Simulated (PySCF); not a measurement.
C4H12Al2F2, singlet, at a GFN2-xTB geometry (such geometries of metal compounds can be far from the true shape); R2SCAN/STO-3G (PySCF).

Input for PySCF:
```python
from pyscf import gto, scf, dft

mol = gto.M(
    atom='''
Al    1.43967020   -0.01362501    0.01949163
Al   -1.43920895    0.01310938   -0.01903581
F     0.01185166    1.16685794    0.00427857
C     2.18634289   -0.02659944    1.85547841
H     1.90740165   -0.91763179    2.42783060
H     1.87060456    0.83335597    2.45563752
H     3.27852063   -0.00364946    1.83399262
C     2.15181892   -0.01433192   -1.83067662
H     2.83795678   -0.84446631   -2.01856663
H     2.71063360    0.89545855   -2.06741760
H     1.35376688   -0.09271528   -2.57861186
F    -0.01174692   -1.16724441    0.00113466
C    -2.15999064    0.02046430    1.82763452
H    -2.81557277   -0.83147543    2.02728951
H    -2.75395315    0.91251426    2.04490408
H    -1.36377841   -0.01508398    2.58074139
C    -2.17870622    0.02134050   -1.85800141
H    -1.96334345   -0.89847893   -2.41182548
H    -1.79947209    0.84437633   -2.47308341
H    -3.26649274    0.12273712   -1.84214460
''',
    basis='sto-3g',
    verbose=4,
)

mf = dft.RKS(mol)
mf.xc = 'r2scan'
mf.grids.level = 2
mf.kernel()
```

What does PySCF print? Leave out banner, timings and long lists.


```
PySCF version 2.14.0

[INPUT] verbose = 4
[INPUT] num. atoms = 20
[INPUT] num. electrons = 80
[INPUT] charge = 0
[INPUT] spin (= nelec alpha-beta = 2S) = 0
[INPUT] symmetry False subgroup None
[INPUT] Mole.unit = angstrom
[INPUT] Symbol           X                Y                Z      unit          X                Y                Z       unit  Magmom
[...]
nuclear repulsion = 557.850594585697
number of shells = 40
number of NR pGTOs = 180
number of NR cGTOs = 60
basis = sto-3g
ecp = {}

******** <class 'pyscf.dft.rks.RKS'> ********
method = RKS
initial guess = minao
damping factor = 0
level_shift factor = 0
DIIS = <class 'pyscf.scf.diis.CDIIS'>
diis_start_cycle = 1
diis_space = 8
diis_damp = 0
SCF conv_tol = 1e-09
SCF conv_tol_grad = None
SCF max_cycles = 50
direct_scf = True
direct_scf_tol = 1e-13
XC library pyscf.dft.libxc version 7.1.2
    S. Lehtola, C. Steigemann, M. J. T. Oliveira, and M. A. L. Marques,  SoftwareX 7, 1–5 (2018)
XC functionals = r2scan
    J. W. Furness, A. D. Kaplan, J. Ning, J. P. Perdew, and J. Sun,  J. Phys. Chem. Lett. 11, 8208–8215 (2020)
    J. W. Furness, A. D. Kaplan, J. Ning, J. P. Perdew, and J. Sun,  J. Phys. Chem. Lett. 11, 9248–9248 (2020)
    J. W. Furness, A. D. Kaplan, J. Ning, J. P. Perdew, and J. Sun,  J. Phys. Chem. Lett. 11, 8208–8215 (2020)
    J. W. Furness, A. D. Kaplan, J. Ning, J. P. Perdew, and J. Sun,  J. Phys. Chem. Lett. 11, 9248–9248 (2020)
radial grids:
    Treutler-Ahlrichs [JCP 102, 346 (1995); DOI:10.1063/1.469408] (M4) radial grids

becke partition: Becke, JCP 88, 2547 (1988); DOI:10.1063/1.454033
pruning grids: <function nwchem_prune>
grids dens level: 2
symmetrized grids: False
atomic radii adjust function: <function treutler_atomic_radii_adjust>
small_rho_cutoff = 0
Set gradient conv threshold to 3.16228e-05
Initial guess from minao.
tot grids = 156288
init E= -833.181623846859
[...]
cycle= 1 E= -833.461870711414  delta_E= -0.28  |g|= 0.757  |ddm|= 5.06
[...]
cycle= 2 E= -833.44103168977  delta_E= 0.0208  |g|= 0.827  |ddm|= 2.21
[...]
cycle= 3 E= -833.664050633306  delta_E= -0.223  |g|= 0.0389  |ddm|= 1.14
[...]
cycle= 4 E= -833.664464476637  delta_E= -0.000414  |g|= 0.0183  |ddm|= 0.0798
[...]
cycle= 5 E= -833.664578496434  delta_E= -0.000114  |g|= 0.00186  |ddm|= 0.0291
[...]
cycle= 6 E= -833.664580085744  delta_E= -1.59e-06  |g|= 0.000223  |ddm|= 0.00411
[...]
cycle= 7 E= -833.664580103933  delta_E= -1.82e-08  |g|= 5.11e-05  |ddm|= 0.00039
[...]
cycle= 8 E= -833.664580104753  delta_E= -8.2e-10  |g|= 1.15e-05  |ddm|= 9e-05
[...]
Extra cycle  E= -833.664580104731  delta_E= 2.16e-11  |g|= 1.41e-05  |ddm|= 3.71e-05
converged SCF energy = -833.664580104731
```
